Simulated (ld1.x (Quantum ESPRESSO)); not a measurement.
**How hard is this promethium (Pm) TM potential?**

- Element: Pm
- Generator: ld1.x (Quantum ESPRESSO) 7.5
- Type: norm-conserving Troullier–Martins (Kleinman–Bylander form)
- Functional: PBE
- Relativity: scalar-relativistic
- Frozen core: [Kr] 4d10 4f4
- Valence charge: 11
- Reference configuration: 5s2 5p6 5d1 6s2 6p0
- Partial waves: 5s (bound): rc 2.25 bohr; 5p (bound): rc 1.65 bohr; 5d (bound): rc 2.20 bohr
- Local potential: the d channel
- Core correction: none

Occupied shells without a wave of their own: 6s. They enter only through the test configuration that unscreens the potential.

The pseudo-atom Hamiltonian at the reference potential is diagonalised in spherical Bessel functions j_l(qr) that vanish at 20 bohr, with q² up to the cutoff. All-electron valence levels (Ry): 5s -3.3230, 6s -0.2889, 5p -1.8628, 6p -0.0984, 5d -0.2085.

Task: How do the lowest levels (Ry) of each channel move with the cutoff, and are there ghosts?

Result:

```csv
cutoff (Ry),s #1,s #2,p #1,p #2,p #3,d #1,f #1,f #2,Σ f·Δε (mRy)
8,-3.2481,-0.2310,-1.7852,-0.0958,0.0459,-0.1723,0.0935,0.2011,698.9
12,-3.2988,-0.2474,-1.8181,-0.1034,0.0434,-0.2034,0.0934,0.2011,336.4
15,-3.3130,-0.2517,-1.8197,-0.1045,0.0430,-0.2072,0.0934,0.2010,286.2
21,-3.3201,-0.2538,-1.8352,-0.1046,0.0429,-0.2084,0.0934,0.2010,173.8
30,-3.3215,-0.2542,-1.8580,-0.1046,0.0429,-0.2084,0.0934,0.2010,32.8
40,-3.3229,-0.2546,-1.8604,-0.1046,0.0429,-0.2085,0.0934,0.2010,14.8
45,-3.3230,-0.2546,-1.8606,-0.1046,0.0429,-0.2085,0.0934,0.2010,13.7
55,-3.3230,-0.2547,-1.8616,-0.1046,0.0429,-0.2085,0.0934,0.2010,7.6
70,-3.3230,-0.2547,-1.8627,-0.1046,0.0429,-0.2085,0.0934,0.2010,1.0
80,-3.3230,-0.2547,-1.8627,-0.1046,0.0429,-0.2085,0.0934,0.2010,0.5
100,-3.3230,-0.2547,-1.8628,-0.1046,0.0429,-0.2085,0.0934,0.2010,0.2
400,-3.3230,-0.2547,-1.8628,-0.1046,0.0429,-0.2085,0.0934,0.2010,0.0
```

Result: no extra level below or beside the all-electron valence levels (s, p, d, f tested); 10 mRy is reached at 55 Ry and 1 mRy at 80 Ry.

The potential misses its own reference levels by up to 0.5 eV. Its largest configuration-test error is +2265 meV.

Time and hardware: the calculation behind this needed 2.4 s on one thread (processor not recorded).
